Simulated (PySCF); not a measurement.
Bonds: Zr1-C2, Zr1-C4, Zr1-C5, Zr1-C6, Zr1-C7, Zr1-Cl14, Zr1-Cl15, Zr1-Cl16, C2-N3, C2-C4, C2-C7, C4-C5, C5-C6, C6-C7. N3 carries H8, H9; C4 carries H10; C5 carries H11; C6 carries H12; C7 carries H13.

All values are calculated (PySCF 2.14.0 with density-fitted response routines): σ from GIAO-KT2/pcSseg-1 (def2-TZVP on Zr), PBE0-D3(BJ)/def2-SVP geometry. scalar relativity only through the core potential, in vacuum, fast rotation and ring inversion assumed for equivalent nuclei, a single conformation.

Chemical shifts δ = σref − σ; ¹³C and ¹H vs TMS; ¹⁵N against NH3; HCl for ³⁵Cl, all at this level.

```csv
atoms,nucleus,count,δ (ppm)
N3,¹⁵N,1,?
H11/H12,¹H,2,5.97
C5/C6,¹³C,2,?
C2,¹³C,1,134.8
C4/C7,¹³C,2,95.6
Cl14/Cl15/Cl16,³⁵Cl,3,454
H8/H9,¹H,2,3.46
H10/H13,¹H,2,5.68
```

Task: Complete the table.

Result: 
- C5/C6: 106.9 ppm, carbon bonded to 2 C, Zr, H
- N3: 81.7 ppm, nitrogen bonded to C, 2 H

Zr is described by an effective core potential, so it has no shielding of its own here; spin–orbit effects on the atoms bonded to it, which can be large, are absent, and the values of these neighbours are rough. Exchangeable OH/NH protons stand at their gas-phase positions; hydrogen bonding in a real sample shifts them, mostly to higher δ. Shifts are as computed, not scaled to solution data. Of 1309 compounds with measured shifts, 239 miss one by over three times the rms of a fit or turn the order of signals round; such compounds aren't used in these exercises. The averaged Cl atoms aren't alike in the static structure (σ from 413 to 528 ppm); the average presumes fast exchange among these sites. Experimental scales use liquid or dissolved standards, which lie at an offset from isolated NH3 (liquid NH3: subtract about 20 ppm).

The KT2/pcSseg-1 Zr:def2-TZVP NMR shielding run behind this (16 atoms in its input) needed 1.7 min (wall time) on one thread of Arm Neoverse V1, with a peak memory of 1.1 GiB. The host was shared with other jobs.
